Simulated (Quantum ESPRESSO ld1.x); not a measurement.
All-electron atom: Cf IV in [Rn] 5f9. All-electron calculation, non-relativistic Kohn-Sham, LDA (Slater exchange, VWN5 correlation), spin-unpolarised, spherical densities, point nucleus; relativity is left out, which matters for an element this heavy. Program: ld1.x of Quantum ESPRESSO 7.5.

Unscreened Slater integrals over Kohn-Sham orbitals (hartree).

integral      value
F0(5f,5f)   0.87045
F2(5f,5f)   0.43590
F4(5f,5f)   0.28604
F6(5f,5f)   0.21058
F0(5f,6p)   0.62158
F2(5f,6p)   0.25035
G2(5f,6p)   0.13472
G4(5f,6p)   0.10381
F0(5f,6s)   0.67315
G3(5f,6s)   0.14858
F0(5f,5d)   0.98655
F2(5f,5d)   0.48522
F4(5f,5d)   0.31816
G1(5f,5d)   0.59204
G3(5f,5d)   0.36815
G5(5f,5d)   0.26354
F0(5f,5p)    1.0165
F2(5f,5p)   0.48549
G2(5f,5p)   0.42978
G4(5f,5p)   0.29412
F0(6p,6p)   0.53184
F2(6p,6p)   0.29248
F0(6p,6s)   0.55854
G1(6p,6s)   0.38579
F0(6p,5d)   0.65409
F2(6p,5d)   0.20180
G1(6p,5d)  0.050254
G3(6p,5d)  0.050366
F0(6p,5p)   0.66121
F2(6p,5p)   0.18463
G0(6p,5p)  0.030591
G2(6p,5p)  0.041977
F0(6s,6s)   0.59110
F0(6s,5d)   0.71533
G2(6s,5d)  0.071883
F0(6s,5p)   0.72447
G1(6s,5p)  0.050604
F0(5d,5d)    1.1614
F2(5d,5d)   0.61500
F4(5d,5d)   0.42001
F0(5d,5p)    1.2110
F2(5d,5p)   0.64264
G1(5d,5p)   0.81745
G3(5d,5p)   0.51755
F0(5p,5p)    1.2687
F2(5p,5p)   0.68432

Derived for the open shells (J is the average intra-shell exchange parameter used in DFT+U). 5f: F4/F2 = 0.656, F6/F2 = 0.483, J = (286 F2 + 195 F4 + 250 F6)/6435 = 0.03622 hartree.

Cost: the calculation behind this took 0.62 s (wall time) on one thread (processor not recorded).
